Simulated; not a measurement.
Reactions of C₂H₆AlFN₂ (`[CH3][Al]([NH2])[C](=N)F`).

Calculated with an electronic-structure code (gas phase, PBE0-D4/def2-TZVP geometries, no zero-point term in ΔE). CBS: MP2 limit from def2 TZ/QZ plus the TZ coupled-cluster correction, frozen cores. This one scheme is used for every species, atoms too. Functionals use def2-TZVPP. No spin–orbit coupling; open shells (•) take unrestricted orbitals. Spin–orbit coupling would lower the free atoms: a little for Al, C, F. For Br, Ge outer-core shells are correlated without core-valence functions, so the limit isn't a true one: a few kJ/mol of doubt a bond, and 10 to 20 or more in all where bonds break to atoms. Scalar relativity is left out up to krypton. Each species was taken in one conformer, which may not be the lowest.

```csv
reaction,PBE0-D4 (kJ/mol),CCSD(T)/CBS(def2) (kJ/mol)
`[CH3][Al]([NH2])[C](=N)F` + H₂S → `[CH3][Al]([NH2])[SH]` + `N=CF`,-102,-99
`[CH3][Al]([NH2])[C](=N)F` + HBr → `[CH3][Al]([NH2])[Br]` + `N=CF`,-157,-157
`[CH3][Al]([NH2])[C](=N)F` + NH₃ → `[CH3][Al]([NH2])[NH2]` + `N=CF`,-66,-69
`[CH3][Al]([NH2])[C](=N)F` → Al• + 2 C• + F• + 6 H• + 2 N•,4508,4499
`[CH3][Al]([NH2])[C](=N)F` + `[GeH3][Br]` → `[CH3][Al]([NH2])[Br]` + `N=[C](F)[GeH3]`,-57,-61
`[CH3][Al]([NH2])[C](=N)F` + `[SiH3][SiH3]` → `[CH3][Al]([NH2])[SiH2][SiH3]` + `N=CF`,-12,0
`[CH3][Al]([NH2])[C](=N)F` + HCl → `[CH3][Al]([NH2])[Cl]` + `N=CF`,-156,-156
`[CH3][Al]([NH2])[C](=N)F` + H₂O → `[CH3][Al]([NH2])[OH]` + `N=CF`,-115,-118
```

Largest T1 diagnostic: 0.018, for Al•.

Wall times of runs on species here (2 to 15 atoms): PBE0-D4/def2-TZVPP single point (16 runs), 0.2 to 4.9 s each on 2 to 4 threads, plus one NVIDIA H100 GPU for one of the runs; PBE0-D4/def2-TZVP vibrational analysis (15 runs), 0.8 s to 3.5 min each on 2 to 4 threads. They ran on AMD EPYC 7R13 or Arm Neoverse V2 (where recorded). Some hosts and some GPUs were shared with other jobs. The program was a development build.
